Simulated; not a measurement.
Reaction (ligand exchange at the Hf–C bond): `C#[C][Hf]([F])([F])[F]` + HCl → `[F][Hf]([F])([F])[Cl]` + acetylene

Gas-phase electronic energies from the program, PBE0-D4/def2-TZVP geometries. CCSD(T)/CBS adds triple-zeta CCSD(T) − MP2 to the extrapolated MP2 energy (def2 sets, frozen cores). This one scheme is used for every species. Functionals use def2-TZVPP. B3LYP here is the variant with VWN-RPA as its local correlation; programs differ in this. Elements past krypton have def2 core potentials. For Hf outer-core shells are correlated without core-valence functions, which leaves a few kJ/mol of doubt a bond.

(1) Is it downhill or uphill in electronic energy at CCSD(T)/CBS, and by how much? (Best estimate.)

(2) What do these levels give: PBE-D4, BLYP-D4, B97M-V, B3LYP-D4, r2SCAN0-D4, CAM-B3LYP-D4, ωB97X-V, BHLYP, SCS-MP2/def2-TZVPP, HF/def2-QZVPP, SCS-MP2/def2-QZVPP, MP2/CBS(def2)? (Best estimate.)

(3) What do rigid-rotor, harmonic-oscillator terms from PBE0-D4/def2-TZVP frequencies (298.15 K, 1 bar) make of the CCSD(T)/CBS value? (Best estimate.)

Largest T1 diagnostic among the species: 0.016.

Results:

(1) The program gave: Downhill: ΔE = -1.30 eV.

(2) The calculation gave: PBE-D4 -1.27, BLYP-D4 -1.27, B97M-V -1.32, B3LYP-D4 -1.31, r2SCAN0-D4 -1.36, CAM-B3LYP-D4 -1.34, ωB97X-V -1.34, BHLYP -1.37, SCS-MP2/def2-TZVPP -1.25, HF/def2-QZVPP -1.40, SCS-MP2/def2-QZVPP -1.29, MP2/CBS(def2) -1.33 eV.

(3) The program gave: ΔZPE = +0.09 eV, ΔH = -1.24 eV, ΔS = -11 J/(mol·K), ΔG = -1.20 eV.

Leaving LDA and LC-ωPBE aside and taking each functional with its dispersion term where it has one, the values, not all of them listed here, spread over 0.11 eV, from BHLYP-D4 to revPBE-D4. LDA lies −0.03 eV from PBE without D4. From PBE to PBE0 (25 % exact exchange), in def2-TZVPP and without D4, ΔE moves by −0.04 eV.

Wall times of runs on species here (2 to 7 atoms): revPBE-D4/def2-TZVPP single point (4 runs), 0.2 to 2.1 s each; BHLYP-D4/def2-TZVPP single point (4 runs), 0.25 to 2.7 s each; wB97X-V/def2-TZVPP single point (4 runs), 0.6 to 8 s each; CCSD(T)/def2-TZVPP single point (4 runs), 0.25 s to 3.8 min each. They ran on 2 to 4 threads of Arm Neoverse V1 or Arm Neoverse V2 (where recorded). Some hosts were shared, so the times are rough. The program was a development build.
